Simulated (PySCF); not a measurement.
Whose spectrum? (photoacid generator ion pair)

All values: TDA PBE0/def2-SVP, gas phase, PySCF SCF with an in-house response code, fitting set def2-universal-JFIT up to Ne and JKFIT beyond, grid level 1 (kernel 0), vertical, one conformer each, geometries GFN2-xTB; core orbitals frozen in the response, virtual orbitals above 1.5 Eh left out. The lowest 6 singlets were sought, and the brightest is taken among them. The runs took 8 to 50 CPU minutes each on shared server CPUs.

Some members have small gaps, where a closed-shell solution may not be the ground state. Some members have dark charge-transfer states, which this functional places too low. Spin-orbit coupling is left out, which matters for the heavier atoms here.

One system has its HOMO at -7.56 eV, its LUMO at -2.85 eV and these singlet states:

```csv
state,eV,f
S1,3.70,0.020
S2,3.72,0.128
S3,3.79,0.003
S4,3.82,0.025
S5,4.94,0.002
S6,4.99,0.293
```

**Question.** Which is it?
A. CC(C)(C)c1ccc([I+]c2ccc(C(C)(C)C)cc2)cc1.O=C(OC[C@]12C[C@H]3C[C@H](C[C@H](C3)C1)C2)C(F)(F)S(=O)(=O)[O-] (C33H43F2IO5S)
B. CC(C)(C)c1ccc([I+]c2ccc(C(C)(C)C)cc2)cc1.O=S(=O)([O-])c1c(F)c(F)c(F)c(F)c1F (C26H26F5IO3S)
C. CC(C)(C)c1ccc([I+]c2ccc(C(C)(C)C)cc2)cc1.c1ccc([B-](c2ccccc2)(c2ccccc2)c2ccccc2)cc1 (C44H46BI)
D. CC(C)(C)c1ccc([I+]c2ccc(C(C)(C)C)cc2)cc1.F[P@OH9-](F)(F)(F)(F)F (C20H26F6IP)
E. CC(C)(C)c1ccc([I+]c2ccc(C(C)(C)C)cc2)cc1.[F][Sb@OH8-]([F])([F])([F])([F])[F] (C20H26F6ISb)

**Answer.** D.

**Question.** How do the candidates compare?

**Answer.** 
```tsv
system	HOMO / eV	LUMO / eV	S1 / eV	f(S1)	brightest state sought / eV
CC(C)(C)c1ccc([I+]c2ccc(C(C)(C)C)cc2)cc1.F[P@OH9-](F)(F)(F)(F)F	-7.56	-2.85	3.70	0.020	4.99
CC(C)(C)c1ccc([I+]c2ccc(C(C)(C)C)cc2)cc1.O=C(OC[C@]12C[C@H]3C[C@H](C[C@H](C3)C1)C2)C(F)(F)S(=O)(=O)[O-]	-6.92	-2.87	2.91	0.004	3.13
CC(C)(C)c1ccc([I+]c2ccc(C(C)(C)C)cc2)cc1.O=S(=O)([O-])c1c(F)c(F)c(F)c(F)c1F	-7.04	-2.93	2.96	0.002	3.25
CC(C)(C)c1ccc([I+]c2ccc(C(C)(C)C)cc2)cc1.[F][Sb@OH8-]([F])([F])([F])([F])[F]	-7.62	-2.72	3.86	0.050	4.75
CC(C)(C)c1ccc([I+]c2ccc(C(C)(C)C)cc2)cc1.c1ccc([B-](c2ccccc2)(c2ccccc2)c2ccccc2)cc1	-5.25	-4.18	0.52	0.017	0.52
```

Hardware used for the timed run behind this: 8 threads of Arm Neoverse V1. The host was shared with other jobs.
